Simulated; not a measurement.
A geometry optimisation was started from the structure below. TiBr4 (intended: SMILES [Br][Ti]([Br])([Br])[Br]), every atom displaced at random, sigma 0.10 A.

```xyz
5

Ti    -0.0595    -0.0390    -0.2304
Br     1.7535    -0.4530    -1.2892
Br     0.6631     0.2176     2.1971
Br    -0.8170     1.9556    -0.6333
Br    -1.5400    -1.6811    -0.0442
```
Charge 0, spin multiplicity 1.

Q: Where does a relaxation with PBE/def2-TZVP, restricted take it?

A: After 4 energy evaluations the energy has fallen by 23.4 kcal/mol and the intended bonds are there. The end point (Td): minimum.

Final geometry:
```xyz
5

Ti    -0.0001     0.0000    -0.0001
Br     1.8250    -0.5312    -1.3608
Br     0.7158     0.2123     2.2153
Br    -0.9414     2.0182    -0.7115
Br    -1.5993    -1.6991    -0.1429
```

Bonds are judged by distance (1.2 times the sum of covalent radii, 1.32 for bridging hydrogen, 1.5 where pieces are held stiffly; atoms across a flat four-ring of two O, N, S or halogen bridges, and doubly bridged s-block atoms, are not joined).
